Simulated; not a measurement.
C₉H₁₆B⁻, a doped cluster cut from the lattice of diamond (B on a surface site). Total charge -1; triplet. Geometry PBE-D4/def2-SVP, that of the charge -1 singlet; atoms count from 1.

```tsv
atom	x (Å)	y (Å)	z (Å)
C1	0.597	-0.426	1.608
C2	-1.212	-1.395	0.126
C3	-1.213	1.067	0.716
C4	1.148	1.340	-0.087
C5	-0.626	0.481	-1.676
C6	1.296	-1.104	-0.728
C7	-0.897	-0.357	1.223
C8	1.502	-0.079	0.406
B9	-0.288	-1.072	-1.210
C10	-0.336	1.437	-0.500
H11	0.840	-1.448	1.977
H12	0.803	0.277	2.452
H13	-1.018	-2.419	0.529
H14	-2.306	-1.358	-0.105
H15	-1.052	1.806	1.539
H16	-2.289	1.132	0.434
H17	1.368	2.086	0.716
H18	1.795	1.606	-0.955
H19	-1.693	0.600	-1.986
H20	-0.013	0.794	-2.557
H21	1.600	-2.116	-0.362
H22	1.992	-0.860	-1.568
H23	-1.500	-0.535	2.150
H24	2.562	-0.064	0.767
H25	-0.509	-1.896	-2.141
H26	-0.551	2.503	-0.767
```

Single mean-field runs in def2-TZVP are fitted with def2-universal-jkfit. The highest occupied level of the charge -1 triplet lies above zero (up to 2.89 eV). By energy differences it is unbound by 1.68 eV (vertical, against the charge 0 doublet, at PBE0-D4/def2-TZVP) and held by the finite basis. At PBE0-D4/def2-TZVP a singlet of charge -1 lies 5.40 eV below the triplet at the same geometry.

(1) Estimate the Mulliken populations from the PBE0/def2-TZVP orbitals of the program.

(2) Where does the spin sit?

(3) And the Mayer bond orders between heavy atoms (over 0.3)?

Answers

(1) 
```tsv
atom	charge (e)	spin (α − β)
C1	0.06	-0.32
C2	-0.18	-0.01
C3	-0.01	-0.26
C4	0.07	-0.32
C5	-0.18	-0.01
C6	0.01	0.12
C7	0.13	0.02
C8	0.23	-0.09
B9	-0.10	0.11
C10	0.13	0.02
H11	-0.10	0.18
H12	-0.12	0.21
H13	-0.03	0.11
H14	-0.01	0.16
H15	-0.09	0.17
H16	-0.05	0.13
H17	-0.12	0.21
H18	-0.10	0.18
H19	-0.01	0.16
H20	-0.03	0.11
H21	-0.07	0.20
H22	-0.07	0.20
H23	-0.10	0.18
H24	-0.22	0.41
H25	0.05	-0.07
H26	-0.10	0.18
```
Mulliken values depend strongly on the basis.

(2) Summed by element: C -0.84, B 0.11, H 2.73, of 2 unpaired in all. Largest on single atoms: H24 0.41, C4 -0.32, C1 -0.32.

(3) C1–C7 1.03 (1.54 Å); C1–C8 1.11 (1.54 Å); C2–C7 1.04 (1.54 Å); C2–B9 0.96 (1.66 Å); C3–C7 1.04 (1.54 Å); C3–C10 1.04 (1.54 Å); C4–C8 1.11 (1.54 Å); C4–C10 1.03 (1.54 Å); C5–B9 0.96 (1.66 Å); C5–C10 1.04 (1.54 Å); C6–C8 1.12 (1.54 Å); C6–B9 0.74 (1.66 Å).
